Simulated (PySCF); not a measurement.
Frontier levels across methods

Compound: C₃H₉As.
Z-matrix (Å and degrees, PBE0-D3(BJ)/def2-SVP geometry), rows numbered from 1:
```
C 
C   1  1.5194
As  2  1.9796  1  112.63
C   3  1.9689  2   97.50  1  -168.05
H   1  1.1015  2  111.63  3   -57.37
H   1  1.1019  2  111.50  3    62.70
H   1  1.1017  2  111.34  3  -177.46
H   2  1.1014  1  111.31  3  -122.85
H   2  1.1027  1  110.65  3   118.36
H   3  1.5299  2   94.92  1   -71.83
H   4  1.0999  3  108.60  2   -75.31
H   4  1.0991  3  112.22  2    45.33
H   4  1.0997  3  109.52  2   166.86
```

Basis pcSseg-2 throughout (PySCF), one geometry. The structure is a single PBE0-D3(BJ)/def2-SVP conformer in the gas phase; no vibrational or solvent corrections. The calculation is non-relativistic, for arsenic too.

Question: How do the orbital energies, the gap and the dipole change with the method?

Answer: 
| method | kind | HOMO (eV) | LUMO (eV) | gap (eV) | μ (D) | SCF cycles |
| --- | --- | --- | --- | --- | --- | --- |
| BLYP | GGA | -5.57 | -0.40 | 5.17 | 1.06 | 13 |
| OPBE | GGA | -5.64 | -0.26 | 5.37 | 1.18 | 12 |
| B97-D | GGA | -5.67 | -0.33 | 5.34 | 1.11 | 12 |
| PBE | GGA | -5.68 | -0.44 | 5.25 | 1.13 | 13 |
| KT2 | GGA | -5.74 | -0.49 | 5.26 | 1.12 | 12 |
| KT3 | GGA | -5.75 | -0.54 | 5.21 | 1.07 | 12 |
| BP86 | GGA | -5.79 | -0.38 | 5.40 | 1.14 | 13 |
| LDA | LDA | -5.79 | -0.58 | 5.21 | 1.18 | 13 |
| B97-2 | global hybrid | -6.52 | 0.32 | 6.84 | 1.15 | 12 |
| B3LYP | global hybrid | -6.58 | 0.02 | 6.61 | 1.09 | 12 |
| PBE0 | global hybrid | -6.75 | 0.30 | 7.05 | 1.17 | 11 |
| mPW1PW91 | global hybrid | -6.78 | 0.30 | 7.08 | 1.16 | 11 |
| BHandHLYP | global hybrid | -7.73 | 0.89 | 8.62 | 1.12 | 10 |
| CAM-B3LYP | range-separated hybrid | -8.05 | 1.05 | 9.10 | 1.11 | 11 |
| wB97X-D | range-separated hybrid | -8.54 | 1.99 | 10.52 | 1.16 | 11 |
| HF | Hartree–Fock | -9.20 | 2.58 | 11.78 | 1.23 | 10 |
| LC-wPBE | range-separated hybrid | -9.33 | 2.20 | 11.53 | 1.19 | 11 |

The HOMO spans 3.76 eV, from BLYP down to LC-wPBE, and the gap runs from 5.17 eV (BLYP) to 11.78 eV (HF). Over the methods BLYP (0 %), OPBE (0 %), B97-D (0 %), PBE (0 %), KT2 (0 %), KT3 (0 %), BP86 (0 %), LDA (0 %), B97-2 (21 %), B3LYP (20 %), PBE0 (25 %), mPW1PW91 (25 %), BHandHLYP (50 %), HF (100 %), a straight line through the gap against the share of exact exchange rises by 0.66 eV for each 10 % (correlation coefficient 0.999). The dipole ranges from 1.06 D (BLYP) to 1.23 D (HF). This basis has no diffuse functions.

Time and hardware: 17 timed runs behind this (inputs of 13 atoms) took 50 s to 1.9 min of wall time each (median 87 s), on one thread of Arm Neoverse N1. Among them: HF/pcSseg-2 NMR shielding, 50 s; BHandHLYP/pcSseg-2 NMR shielding, 76 s; B97-2/pcSseg-2 NMR shielding, 81 s; KT2/pcSseg-2 NMR shielding, 88 s; PBE/pcSseg-2 NMR shielding, 90 s; LC-wPBE/pcSseg-2 NMR shielding, 1.9 min. The times give a sense of scale, and aren't a controlled comparison. The hosts were shared with other jobs.
